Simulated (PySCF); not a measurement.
C5H9O2 (SMILES [CH2]CCOC(C)=O), doublet, geometry from GFN2-xTB; PySCF with MP2/STO-3G.

This input is right and runs as meant.

PySCF was given this input:
```python
from pyscf import gto, scf, mp

mol = gto.M(
    atom='''
C    -3.16195931    0.94952076    0.17270614
C    -1.78741574    0.88939318    0.69463197
C    -0.83489003    0.16877596   -0.24852543
O     0.46744843    0.16551781    0.33835999
C     1.40017098   -0.57127491   -0.27367563
C     2.72158766   -0.47911543    0.44370533
O     1.19299370   -1.21508789   -1.26764738
H    -3.92606291    1.43915645    0.74235327
H    -3.41724535    0.50431555   -0.76699612
H    -1.76642595    0.38551510    1.67218550
H    -1.40060715    1.90119730    0.88373291
H    -0.78638273    0.67386579   -1.21973448
H    -1.15220138   -0.86579010   -0.41950514
H     3.08945084   -1.48158842    0.64698048
H     2.61069229    0.07935963    1.36728956
H     3.44028387    0.01673184   -0.20506092
''',
    basis='sto-3g',
    spin=1,
    verbose=3,
)

mf = scf.UHF(mol)
mf.kernel()

pt = mp.MP2(mf)
pt.kernel()
print('E(MP2) = %.10f' % pt.e_tot)
mf.analyze()
```

It converges to -340.23981 Eh.

Edit:
```diff
-pt = mp.MP2(mf)
+pt = mp.MP2(mf, frozen=14)
 pt.kernel()
```

### Question
What does the program do after this edit?

### Answer
frozen counts orbitals, not electrons: 14 is the number of core electrons, so valence orbitals are frozen along with the core, whereas the original input correlates all electrons. The run ends without an error, but with the wrong result: -340.09436 Eh against -340.23981 Eh for the correct input (91.3 kcal/mol). Signs: MP2 correlation energy -0.1922 Eh in place of -0.3376 Eh.

Edit:
```diff
-H    -1.40060715    1.90119730    0.88373291
+H    -1.40060715    1.90119730
```

### Question
What happens when this is run?

### Answer
The z coordinate of atom 11 was lost. The run stops with an error: `ValueError: Coordinates error in H    -1.40060715    1.90119730`.

Edit:
```diff
-mf = scf.UHF(mol)
+mf = scf.RHF(mol)
 mf.kernel()
```

### Question
Predict the outcome of the edited job.

### Answer
A restricted method was typed for an open shell. The run ends without an error, but with the result of another method (restricted open-shell): -340.23613 Eh against -340.23981 Eh for the correct input (2.31 kcal/mol). Signs: <S^2> 0.75 in place of 0.77; MP2 correlation energy -0.3385 Eh in place of -0.3376 Eh.
